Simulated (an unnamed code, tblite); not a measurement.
Removing and adding an electron: OsCO octafluoroporphyrin (C₂₁H₄F₈N₄OOs). The state is a singlet with charge 0. Geometry: r2SCAN-D4/def2-SVP. The unnamed code, gas phase; energy differences of separate SCF runs; the oxidised species was run as a doublet alone; the reduced species was run as a doublet alone.

```tsv
atom	x (Å)	y (Å)	z (Å)
F1	4.9519	-1.6368	-1.7047
C2	3.9044	-0.8363	-1.5885
C3	3.7163	0.4085	-2.1190
F4	4.5359	1.1179	-2.8784
C5	2.4208	0.8695	-1.6843
C6	1.8637	2.1062	-1.9989
C7	0.6364	2.5813	-1.5441
N8	-0.2458	1.9031	-0.7320
C9	-1.3251	2.7282	-0.5034
C10	-2.4355	2.4276	0.2810
C11	-2.6293	1.2465	0.9925
N12	-1.7733	0.1675	1.0223
C13	-2.3238	-0.7820	1.8550
C14	-1.7662	-2.0183	2.1703
C15	-0.5390	-2.4935	1.7154
N16	0.3180	-1.8379	0.8589
C17	1.4230	-2.6399	0.6757
C18	2.5339	-2.3388	-0.1077
C19	2.7269	-1.1584	-0.8205
N20	1.8453	-0.1024	-0.8956
C21	1.2559	-3.8452	1.4497
F22	2.1520	-4.8177	1.5046
C23	0.0515	-3.7552	2.0881
F24	-0.5131	-4.6184	2.9175
C25	-3.5728	-0.2792	2.3716
F26	-4.3433	-0.9445	3.2174
C27	-3.7604	0.9661	1.8420
F28	-4.7587	1.8110	2.0451
C29	-1.1113	3.9754	-1.1952
F30	-1.9579	4.9922	-1.1629
C31	0.0927	3.8851	-1.8343
F32	0.7066	4.7925	-2.5769
H33	2.4507	2.7703	-2.6387
H34	-3.2110	3.1936	0.3638
H35	-2.3297	-2.6615	2.8514
H36	3.3333	-3.0834	-0.1484
Os37	-0.0585	-0.0525	-0.1031
C38	-0.8692	-0.7828	-1.5299
O39	-1.3955	-1.2578	-2.4563
```

In the def2 sets Os takes a core potential; there is no spin–orbit coupling. The xTB rows come from tblite. Single mean-field runs in def2-TZVP are fitted with def2-universal-jkfit. HOMO above LUMO, or a gap near zero within one spin, warns that the state may not be the lowest or that an electron is smeared out.

```tsv
level	−HOMO (eV)	vertical IE (eV)	−LUMO (eV)	vertical EA (eV)	HOMO–LUMO gap (eV)	IE − EA (eV)	remarks
GFN2-xTB	10.43	12.90	9.55	7.78	0.88	5.12	–
r2SCAN-D4/def2-TZVP	5.65	7.46	3.61	1.98	2.04	5.48	gap within one spin near zero (+1 doublet), restricted SCF unstable in HF (singlet)
PBE0-D4/def2-TZVP	6.58	7.76	3.18	2.06	3.40	5.69	restricted SCF unstable in HF (singlet)
```

(1) Estimate the rows for GFN1-xTB, PBE-D4/def2-TZVP.

## Answers

(1) 
```
           level  −HOMO (eV)  vertical IE (eV)  −LUMO (eV)  vertical EA (eV)  HOMO–LUMO gap (eV)  IE − EA (eV)                                                                                                                          remarks
        GFN1-xTB       11.92             13.74       10.17              8.41                1.75          5.33                                                                                                                                –
PBE-D4/def2-TZVP        5.38              7.34        3.59              1.93                1.79          5.42  gap within one spin near zero (+1 doublet), gap within one spin near zero (-1 doublet), restricted SCF unstable in HF (singlet)
```

   Raw xTB energy differences between charge states are shifted by several eV; the methods need an empirical correction for them. Sets without diffuse functions give affinities that are too small.

Wall time of the runs with 39 atoms in the input: PBE-D4/def2-TZVP single point in the unnamed code (3 runs), 10 to 20 s each on one NVIDIA H100 GPU, with 4 threads; r2SCAN-D4/def2-TZVP single point in the unnamed code (3 runs), 9.5 to 29 s each on one NVIDIA H100 GPU, with 4 threads; PBE0-D4/def2-TZVP single point in the unnamed code (3 runs), 10 to 27 s each on one NVIDIA H100 GPU, with 4 threads. They ran on 4 threads of AMD EPYC 7R13, plus one NVIDIA H100 GPU. The times give a sense of scale, and aren't a controlled comparison. The hosts and some GPUs were shared, and the unnamed code was a development build.
